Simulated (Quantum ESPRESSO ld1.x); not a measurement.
Species: Am LXV. Configuration: [Ar] 3d10 4s2 4p1.

All-electron calculation, scalar-relativistic Kohn-Sham, LDA (Slater exchange, VWN5 correlation), spin-polarised, spherical densities, point nucleus; open shells are filled with parallel spins first. Program: ld1.x of Quantum ESPRESSO 7.5.

Energy parts (hartree):
total: -26786.215
kinetic: 32639.327
electron-nucleus: -63244.800
Hartree: 4144.626
exchange-correlation: -325.369

Orbitals (lengths in bohr, moments of r in powers of bohr; <r^-3> diverges for s and p1/2; r(max) is where P^2 peaks):
orbital  occ.  eigenvalue (hartree)  r(max)       <r^4>      <r>  <r^-3>
1s up       1              -4763.86  0.0076   1.641e-07  0.01299       -
1s down     1              -4763.80  0.0076   1.641e-07  0.01299       -
2s up       1              -1020.35   0.046  0.00002193  0.05444       -
2s down     1              -1020.31   0.046  0.00002193  0.05444       -
2p up       3              -863.771   0.040  0.00002061  0.05119   54790
2p down     3              -863.719   0.040  0.00002061  0.05119   54790
3s up       1              -362.119   0.129   0.0007189   0.1385       -
3s down     1              -362.060   0.129   0.0007183   0.1384       -
3p up       3              -318.455   0.132   0.0008526   0.1425   14100
3p down     3              -318.387   0.132   0.0008516   0.1424   14110
3d up       5              -284.327   0.108   0.0006323   0.1290    1532
3d down     5              -284.267   0.108   0.0006314   0.1289    1532
4s up       1              -179.080   0.271    0.009694   0.2727       -
4s down     1              -178.792   0.271    0.009688   0.2726       -
4p up       1              -162.603   0.284     0.01189   0.2852    5105
4p down     0              -162.308   0.284     0.01189   0.2851    5110

The highest occupied level is 4p up at -4424.6 eV. Spin moment in Bohr magnetons: 1. For comparison, the ionisation energy in NIST's Atomic Spectra Database is 4733 eV (theoretical). In exact Kohn-Sham theory the highest level is minus the ionisation energy; the functional's error, spin-orbit coupling or QED terms that a run lacks, the filling of open shells and the uncertainty of a tabulated value can all part the two.

Beside tabulated values, note that scalar-relativistic runs lack spin-orbit coupling.

Time and hardware: the run behind this needed 0.78 s (wall time) on one thread (processor not recorded).
